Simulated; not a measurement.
Species: CS2, net charge 0, singlet state. SMILES: C([S-])#[S+]
Geometry: optimised at B3LYP-D3(BJ)/def2-TZVP.

Quantity: vertical electron affinity (to the doublet state of charge -1; a negative value means that the extra electron is unbound and the number depends on the basis; each state is the SCF solution reached for its spin), in eV. Cores are frozen in MP2, double hybrids, RPA and coupled cluster. Open shells: UHF or UKS. Spin-orbit coupling is left out. Non-relativistic. Anions need diffuse functions: plain sets have none, and the def2-D sets add few, on some elements no p functions. 

```
level                    program  vertical electron affinity (eV)
-----------------------  -------  -------------------------------
SVWN5/def2-TZVPD         unnamed                             0.08
PBE/def2-TZVPD           unnamed                             0.00
r2SCAN/def2-TZVPD        unnamed                             0.05
B3LYP/def2-TZVPD         unnamed                             0.13
PBE0/def2-TZVPD          unnamed                             0.14
BHLYP/def2-TZVPD         unnamed                             0.17
CAM-B3LYP/def2-TZVPD     unnamed                             0.23
wB97M-V/def2-TZVPD       unnamed                             0.05
wB97X-V/def2-TZVPD       unnamed                             0.15
wB97X/def2-TZVPD         unnamed                             0.19
CCSD/aug-cc-pV(D+d)Z     unnamed                            -0.17
CCSD/aug-cc-pV(T+d)Z     unnamed                             0.01
CCSD(T)/aug-cc-pV(D+d)Z  unnamed                            -0.30
CCSD(T)/aug-cc-pV(T+d)Z  unnamed                            -0.10
```
